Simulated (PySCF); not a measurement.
**Assignment exercise: C3H12OSi2**

Bonds (- single, = double, # triple, : aromatic): C1-C2, C2-C3, C2-Si4, Si4-O5, O5-Si6. C1 carries H7, H8, H9; C2 carries H10; C3 carries H11, H12, H13; Si4 carries H14, H15; Si6 carries H16, H17, H18.

How the numbers were obtained: shieldings: GIAO PBE0/pcSseg-1, structure optimised with GFN2-xTB, in PySCF 2.14.0 with density-fitted response routines (a single conformation, non-relativistic, fast rotation and ring inversion assumed for equivalent nuclei, isolated molecule).

References, each an isolated molecule treated in the same way: TMS for ¹³C (σ = 186.93 ppm) and ¹H (σ = 31.72 ppm).

**Question.** Assign these signals to the numbered atoms. ¹³C{¹H} NMR (computed): δ 19.9, 18.3.

**Answer.** 
19.9 → C2, sp3 CH bonded to Si
18.3 → C1/C3, methyl carbon: aliphatic region, no heteroatom directly attached

C2 and C1/C3 lie closer than the usual error of such a calculation, so a measured spectrum could show them in the other order.

**Question.** Assign these signals to the numbered atoms. ¹H NMR (600 MHz, computed): δ 5.18 (s, 3H), 4.90 (d, 2H), 1.16 (m, 1H), 1.09 (m, 6H).

**Answer.** 
5.18 → H16/H17/H18, hydrogen on a silicon bonded to O
4.90 → H14/H15, hydrogen on a silicon bonded to C, O
1.16 → H10, hydrogen on an sp3 CH bonded to Si
1.09 → H7/H8/H9/H11/H12/H13, hydrogen on a methyl carbon

H10 and H7/H8/H9/H11/H12/H13 lie closer than the usual error of such a calculation, so a measured spectrum could show them in the other order.

Shifts are as computed. Against solution values, carbons near 30 ppm lie about +3 ppm off and those near 130 ppm about +5 ppm. Of 1211 compounds with measured shifts, 218 miss one by over three times the rms of a fit or turn the order of signals round; such compounds aren't used in these exercises. Multiplicities follow the n + 1 count of equivalent neighbours, as no J values were calculated; m marks all less simple cases, F and P coupling included.

Time and hardware: the PBE0/pcSseg-1 NMR shielding run behind this (18 atoms in its input) needed 44 s on one thread of Arm Neoverse N1, with a peak memory of 0.81 GiB. The host was shared with other jobs, which can slow a run.
